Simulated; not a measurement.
Values are calculated unless marked as measured or tabulated.
The protactinium anion Pa- inside a hard spherical wall (all orbitals vanish at R), configuration held at [Rn] 5f2 6d2 7s2 and not refilled when levels cross. Level of theory: scalar-relativistic Kohn-Sham, LDA (Slater exchange, VWN5 correlation), spin-unpolarised, spherical densities, point nucleus (a radial shooting solver on a logarithmic mesh with Libxc functionals). Eigenvalues in eV, with the zero of energy where the potential of the charges vanishes at infinity; a dash marks a level that is unbound or too diffuse for the functional's potential to be trusted. A positive occupied level is held by the wall or, in an anion where self-interaction has pushed it up, behind a barrier. The pressure on the wall is -dE/dV.

R (bohr)  E (hartree)  kinetic (hartree)    e(6p)   e(7s)  e(7p, empty)   e(6d)   e(5f)  e(7d, empty)  pressure (GPa)
20        -27192.3015          31867.156  -17.868  -0.331         1.643   1.687   2.117         2.363         0.00211
12        -27192.2934          31867.172  -17.055   0.241         2.584   2.376   2.919         5.051          0.0555
10        -27192.2806          31867.229  -16.442   0.690         3.342   2.906   3.526         6.963           0.259
7         -27192.1678          31867.689  -13.861   3.035         7.092   5.289   6.130        14.739            4.54
6         -27192.0186          31868.244  -11.958   5.338        10.687   7.269   8.129        21.174            14.6
5         -27191.6384          31869.646   -8.851  10.255        18.157  10.935  11.560        33.164            57.3
4         -27190.4425          31874.213   -2.678  23.059        36.358  19.151  18.635        59.062             315
3         -27185.2690          31893.355   14.859  66.429        91.572  43.951  37.267        129.03            2780
2.5       -27176.3593          31923.911   38.714  126.63        162.98  77.648  58.561        213.40           10500
1.5       -27055.8568          32292.323   299.33  668.76        762.04  395.93  217.39        860.44          378000

Run times: 10 timed runs behind this took 0.14 to 0.22 s of wall time each (median 0.15 s), on one thread (processor not recorded).
